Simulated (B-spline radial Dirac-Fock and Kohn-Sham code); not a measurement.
# Form factor and incoherent scattering function of Bk⁴⁷⁺

System: berkelium as Bk⁴⁷⁺ in the configuration [Kr] 4d10 4f4.

The run's input, task.json:

```json
{"items": [{
  "Z": 97,
  "q": 47,
  "cfg": [[1, 0, 2], [2, 0, 2], [2, 1, 6], [3, 0, 2], [3, 1, 6], [3, 2, 10], [4, 0, 2], [4, 1, 6], [4, 2, 10], [4, 3, 4]],
  "A": 247,
  "rrms": 5.8153,
  "do": ["scatter"],
  "s": [0.0, 0.05, 0.1, 0.15, 0.2, 0.25, 0.3, 0.35, 0.4, 0.45, 0.5, 0.6, 0.7, 0.8, 0.9, 1.0, 1.1, 1.2, 1.4, 1.6, 1.8, 2.0, 2.5, 3.0, 3.5, 4.0, 5.0, 6.0],
  "pz": [0, 0.1, 0.2, 0.3, 0.4, 0.5, 0.6, 0.8, 1.0, 1.2, 1.4, 1.6, 1.8, 2.0, 2.5, 3.0, 4.0, 5.0, 7.0, 10.0, 15.0, 20.0, 30.0, 40.0, 60.0, 100.0],
  "hv_scatter": [2000, 5000, 20000, 50000, 100000, 200000, 500000, 1000000]
}]}
```

Launch: `python xray_run.py task.json out`

Model: Dirac-Fock densities. Program: an atomic code on a B-spline grid. f₀ is the Fourier transform of the spherical electron density, S the Waller-Hartree incoherent function, and s = sin θ/λ. The electron scattering factor follows from the Mott-Bethe formula f_e = 0.023934 Å⁻¹·(Z − f₀)/s².

| s (Å⁻¹) | f₀ | S | f_e (Å) |
| --- | --- | --- | --- |
| 0 | 50.000 | 0.000 | – |
| 0.05 | 49.953 | 0.036 | 450.414 |
| 0.1 | 49.810 | 0.145 | 112.943 |
| 0.15 | 49.575 | 0.324 | 50.447 |
| 0.2 | 49.248 | 0.572 | 28.572 |
| 0.25 | 48.833 | 0.885 | 18.445 |
| 0.3 | 48.333 | 1.260 | 12.942 |
| 0.35 | 47.751 | 1.693 | 9.622 |
| 0.4 | 47.094 | 2.177 | 7.465 |
| 0.45 | 46.365 | 2.709 | 5.985 |
| 0.5 | 45.571 | 3.282 | 4.924 |
| 0.6 | 43.813 | 4.530 | 3.536 |
| 0.7 | 41.871 | 5.876 | 2.693 |
| 0.8 | 39.800 | 7.279 | 2.139 |
| 0.9 | 37.653 | 8.703 | 1.754 |
| 1 | 35.482 | 10.121 | 1.472 |
| 1.1 | 33.332 | 11.511 | 1.259 |
| 1.2 | 31.244 | 12.862 | 1.093 |
| 1.4 | 27.378 | 15.418 | 0.850 |
| 1.6 | 24.052 | 17.780 | 0.682 |
| 1.8 | 21.323 | 19.968 | 0.559 |
| 2 | 19.160 | 22.001 | 0.466 |
| 2.5 | 15.595 | 26.455 | 0.312 |
| 3 | 13.384 | 30.018 | 0.222 |
| 3.5 | 11.540 | 32.797 | 0.167 |
| 4 | 9.822 | 34.996 | 0.130 |
| 5 | 7.100 | 38.314 | 0.086 |
| 6 | 5.567 | 40.748 | 0.061 |

f₀ starts at the number of electrons, 50, and has fallen to half at s ≈ 1.54 Å⁻¹. The sum of ⟨r²⟩ over the electrons is 2.579 bohr². For an ion f_e diverges as s goes to zero, because of the net charge.

Values without a named source are computed, but for edge energies of neutral atoms, which are taken from tables.
